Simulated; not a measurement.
Dispersion coefficients C6 (hartree bohr^6) between ground-configuration atoms and ions, from the Casimir-Polder integral (3/pi) of alpha_A(iw) alpha_B(iw). Calculated with a radial shooting solver on a logarithmic mesh with Libxc functionals: non-relativistic Kohn-Sham, LDA (Slater exchange, Perdew-Wang correlation), spin-polarised, spherical densities, point nucleus; open shells are filled with parallel spins first (spin-orbit coupling, left out, can overturn this in heavy ions). Response by self-consistent Sternheimer equations with the Hartree and adiabatic LDA kernel.

\begin{tabular}{lrrrrrrrrr}
C6 & Zn2+ & Mg & Sr+ & Li & N & Br & C3+ & Ar & Ca+ \\ \hline
Zn2+ & 7.784 &  &  &  &  &  &  &  &  \\
Mg & 45.12 & 623.0 &  &  &  &  &  &  &  \\
Sr+ & 50.75 & 671.4 & 735.7 &  &  &  &  &  &  \\
Li & 44.24 & 783.3 & 874.1 & 1143 &  &  &  &  &  \\
N & 13.62 & 110.8 & 120.0 & 116.1 & 28.01 &  &  &  &  \\
Br & 33.61 & 290.6 & 313.2 & 309.1 & 70.78 & 179.8 &  &  &  \\
C3+ & 3.541 & 35.54 & 38.04 & 39.58 & 7.830 & 20.11 & 2.316 &  &  \\
Ar & 21.94 & 169.0 & 183.9 & 174.1 & 44.36 & 111.7 & 12.22 & 70.49 &  \\
Ca+ & 40.15 & 541.1 & 591.1 & 701.9 & 95.87 & 250.6 & 30.55 & 146.6 & 475.3 \\
\end{tabular}

Static polarisabilities (bohr^3): Zn2+ ([Ar] 3d10) 2.897, Mg ([Ne] 3s2) 71.39, Sr+ ([Kr] 5s1) 87.65, Li ([He] 2s1) 143.7, N ([He] 2s2 2p3) 8.192, Br ([Ar] 3d10 4s2 4p5) 22.19, C3+ ([He] 2s1) 3.008, Ar ([Ar]) 12.00, Ca+ ([Ar] 4s1) 69.11. The combination rule 2 Ca Cb / ((alpha_b/alpha_a) Ca + (alpha_a/alpha_b) Cb) gives 306.5 for Li-Br, against 309.1 from the integral.

Run times: 9 timed runs behind this took 0.23 to 1.7 s of wall time each (median 0.91 s), on one thread (processor not recorded).
